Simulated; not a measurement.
Single points on C14H10N2O4W⁺, that is trans-W(py)2(CO)4 with one electron fewer.

```yaml
crystal:
  periodic: [false, false, false]
  atoms:
    - {symbol: W, position_ang: [-0.000547, 0.000427, -0.000013]}
    - {symbol: N, position_ang: [-0.008542, -0.004152, 2.228623]}
    - {symbol: C, position_ang: [1.034522, -0.507250, 2.935558]}
    - {symbol: C, position_ang: [1.066777, -0.525747, 4.324891]}
    - {symbol: C, position_ang: [-0.017009, -0.006802, 5.037039]}
    - {symbol: C, position_ang: [-1.096714, 0.513073, 4.319476]}
    - {symbol: C, position_ang: [-1.055993, 0.497092, 2.930279]}
    - {symbol: H, position_ang: [1.868943, -0.907167, 2.353973]}
    - {symbol: H, position_ang: [1.937238, -0.944983, 4.834890]}
    - {symbol: H, position_ang: [-0.020195, -0.007546, 6.130313]}
    - {symbol: H, position_ang: [-1.970254, 0.931270, 4.825026]}
    - {symbol: H, position_ang: [-1.886830, 0.897942, 2.344231]}
    - {symbol: N, position_ang: [0.008272, 0.004484, -2.228718]}
    - {symbol: C, position_ang: [-1.025437, 0.525718, -2.936147]}
    - {symbol: C, position_ang: [-1.056695, 0.545283, -4.325574]}
    - {symbol: C, position_ang: [0.017815, 0.006365, -5.037085]}
    - {symbol: C, position_ang: [1.087639, -0.533112, -4.318873]}
    - {symbol: C, position_ang: [1.047062, -0.515404, -2.929710]}
    - {symbol: H, position_ang: [-1.853258, 0.939581, -2.354841]}
    - {symbol: H, position_ang: [-1.919203, 0.980384, -4.835844]}
    - {symbol: H, position_ang: [0.021398, 0.006848, -6.130368]}
    - {symbol: H, position_ang: [1.953639, -0.967458, -4.823839]}
    - {symbol: H, position_ang: [1.871062, -0.930030, -2.343531]}
    - {symbol: C, position_ang: [1.993125, 0.571564, 0.004365]}
    - {symbol: O, position_ang: [3.105602, 0.855713, 0.004425]}
    - {symbol: C, position_ang: [-1.994173, -0.571588, -0.012905]}
    - {symbol: O, position_ang: [-3.106313, -0.856795, -0.022038]}
    - {symbol: C, position_ang: [-0.777344, 1.923183, 0.005144]}
    - {symbol: O, position_ang: [-1.237665, 2.975094, 0.009858]}
    - {symbol: C, position_ang: [0.775970, -1.922188, 0.003507]}
    - {symbol: O, position_ang: [1.237116, -2.973779, 0.007910]}
basis:
  gaussian: {orbitals: def2-TZVP, fitting: {mean_field: def2-universal-jkfit}, initial_orbitals: start.molden}
total_charge: 1
magnetization: {spin_polarized: true, initial_magnetization: 1}
hamiltonian: {xc: pbe, dispersion: d4}
scf: {omitted_lower_state_checks: [starts]}
output: {orbitals: {seedname: orbitals}}
```

The file start.molden holds the orbitals of an earlier run on this structure, at another level or in another basis.

```sh
$ dft run in.yaml --threads 2 --pin off --events-out ev --progress --plain --max-ram 20480MiB --backend cuda --devices 0, --max-vram 18GiB
```

Output, abridged:

```
Functional definition: PBE
  name "PBE"
  cite "Perdew, Burke & Ernzerhof, Phys. Rev. Lett. 77, 3865 (1996) doi:10.1103/PhysRevLett.77.3865"
  parent pbe
  parameter kappa = 0.804
  parameter beta = 0.06672455060314922
  exchange = pbe_x(kappa = kappa, mu = beta*pi^2/3)
  correlation = pbe_c(beta = beta)
these checks for a lower state are left out or cut short: starts
1919 factors; integrals over basis functions are off by at most 8.7e-1 eV
mean field evaluation 1: about -27652.3205 eV, gradient 1.4e1 eV
mean field evaluation 2: about -27652.7949 eV, gradient 5.3e-1 eV
mean field evaluation 4: about -27652.8007 eV, gradient 6.4e-3 eV
mean field -27652.80065164 eV, -1016.2216802062 hartree, gradient 1.4e-5 eV, S^2 0.753346; 0 other end points of the search recorded, 0 dependent functions left out
reference -27652.80072138 eV, -1016.2216827691 hartree; 77, 76 occupied and 643, 644 virtual orbitals, 1919 factors
Total energy: -27654.09947758 eV, -1016.2694111792 hartree
Checks for a lower state left out: starts
```

Hardware: 2 threads of AMD EPYC 7R13 on a shared host and a share (18 GiB) of an NVIDIA H100 80GB HBM3. Wall time 7 s.

The first input with `hamiltonian: {xc: pbe0, dispersion: d4}` (abridged; 9.5 s):

```
Functional definition: PBE0
mean field -27651.29535367 eV, -1016.1663615262 hartree, gradient 2.5e-5 eV, S^2 0.756753
Total energy: -27652.43021675 eV, -1016.2080669752 hartree
Checks for a lower state left out: starts
```

Geometry: r2SCAN-D4/def2-SVP.

In the def2 sets W takes a core potential; there is no spin–orbit coupling. Single mean-field runs in def2-TZVP are fitted with def2-universal-jkfit. The name describes the singlet; other states may take another shape.
